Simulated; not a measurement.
Values are calculated unless marked as measured or tabulated.
All-electron atom: the plutonium ion Pu+ in [Rn] 5f6 7s1 (the NIST ground configuration).

Code: a radial shooting solver on a logarithmic mesh with Libxc functionals. Model: Dirac Kohn-Sham, Slater X-alpha with alpha = 0.818, spin-unpolarised, spherical densities, finite nucleus; open shells are shared between the two j in proportion to 2j + 1; Fermi nuclear charge, rms radius 5.8948 fm.

Energy parts (eV):
total: -809602.32
kinetic: 1001554.07
electron-nucleus: -2096686.57
Hartree: 301385.43
exchange: -15855.26

Orbitals (lengths in bohr, moments of r in powers of bohr):
1s1/2: occ. 2; eigenvalue (eV) -122036.8; <r^4> 1.748e-07
2s1/2: occ. 2; eigenvalue (eV) -23022.84; <r^4> 0.00002339
2p1/2: occ. 2; eigenvalue (eV) -22262.89; <r^4> 0.00001323
2p3/2: occ. 4; eigenvalue (eV) -17986.19; <r^4> 0.00002591
3s1/2: occ. 2; eigenvalue (eV) -5866.558; <r^4> 0.0008292
3p1/2: occ. 2; eigenvalue (eV) -5511.135; <r^4> 0.0006974
3p3/2: occ. 4; eigenvalue (eV) -4518.833; <r^4> 0.001137
3d3/2: occ. 4; eigenvalue (eV) -3945.285; <r^4> 0.0007141
3d5/2: occ. 6; eigenvalue (eV) -3745.788; <r^4> 0.0008207
4s1/2: occ. 2; eigenvalue (eV) -1521.143; <r^4> 0.01659
4p1/2: occ. 2; eigenvalue (eV) -1357.902; <r^4> 0.01672
4p3/2: occ. 4; eigenvalue (eV) -1095.530; <r^4> 0.02601
4d3/2: occ. 4; eigenvalue (eV) -832.6205; <r^4> 0.02682
4d5/2: occ. 6; eigenvalue (eV) -784.5081; <r^4> 0.03027
4f5/2: occ. 6; eigenvalue (eV) -437.7423; <r^4> 0.03075
4f7/2: occ. 8; eigenvalue (eV) -424.8945; <r^4> 0.03259
5s1/2: occ. 2; eigenvalue (eV) -345.6649; <r^4> 0.2894
5p1/2: occ. 2; eigenvalue (eV) -280.6012; <r^4> 0.3425
5p3/2: occ. 4; eigenvalue (eV) -216.3241; <r^4> 0.5399
5d3/2: occ. 4; eigenvalue (eV) -120.1624; <r^4> 0.8919
5d5/2: occ. 6; eigenvalue (eV) -110.5583; <r^4> 1.023
6s1/2: occ. 2; eigenvalue (eV) -56.1827; <r^4> 7.128
6p1/2: occ. 2; eigenvalue (eV) -37.2540; <r^4> 11.72
6p3/2: occ. 4; eigenvalue (eV) -27.0510; <r^4> 21.62
5f5/2: occ. 2.57143; eigenvalue (eV) -10.0145; <r^4> 11.96
7s1/2: occ. 1; eigenvalue (eV) -9.0841; <r^4> 345.3
5f7/2: occ. 3.42857; eigenvalue (eV) -8.9197; <r^4> 14.57

The highest occupied level is 5f7/2 at -8.920 eV. Summed over all electrons, <r^2> = 71.49 bohr^2, which gives a Langevin (diamagnetic) susceptibility term of -56.6 x 10^-6 cm^3/mol. The electron density at the nucleus is 7.232e+06 e/bohr^3. For comparison, the ionisation energy in NIST's Atomic Spectra Database is 11.5 eV (semi-empirical). In exact Kohn-Sham theory the highest level is minus the ionisation energy, but local and semilocal functionals leave it too shallow, through self-interaction and a potential that decays too fast; potentials with the right tail come closer. The density falls to 0.001 e/bohr^3 at r = 4.52 bohr.

Beside tabulated values, note that spin-unpolarised runs miss the spin-polarisation part of the exchange energy of open shells.

Timing: the calculation behind this took 0.26 s of wall time on one thread (processor not recorded).
